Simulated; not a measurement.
Fr XVIII, configuration [Xe] 4f14 5d1 5f1 (not the ground configuration). All-electron calculation, Dirac Kohn-Sham, LDA (Slater exchange, Perdew-Wang correlation), spin-unpolarised, spherical densities, point nucleus; open shells fill j = l - 1/2 first. Program: a radial shooting solver on a logarithmic mesh with Libxc functionals.

Radial electron density D(r) = 4 pi r^2 rho(r):

```
   r/bohr * D(r) (the largest magnitude, 166, reaches the edge; | marks zero)
 0.002048 |             *
 0.002709 |                   *
 0.003585 |                         *
 0.004743 |                                *
 0.006275 |                                      *
 0.008303 |                                          *
  0.01099 |                                          *
  0.01454 |                                        *
  0.01923 |                                     *
  0.02545 |                                        *
  0.03367 |                                                *
  0.04455 |                                                      *
  0.05895 |                                                 *
  0.07799 |                                           *
   0.1032 |                                               *
   0.1365 |                                                   *
   0.1807 |                                      *
    0.239 |                              *
   0.3163 |                                   *
   0.4185 |                           *
   0.5537 |             *
   0.7326 |       *
   0.9694 |   *
    1.283 |*
    1.697 *
    2.245 *
    2.971 *
```

D(r) has 4 maxima, at r = 0.00974, 0.0456, 0.127, 0.319 bohr, and minima at 0.0195, 0.0805, 0.230 bohr, inside which lie 2.05, 10.92, 30.27 electrons.

Cost: the calculation behind this took 0.16 s of wall time on one thread of AMD EPYC 7R43. The host was shared, so the time is rough.
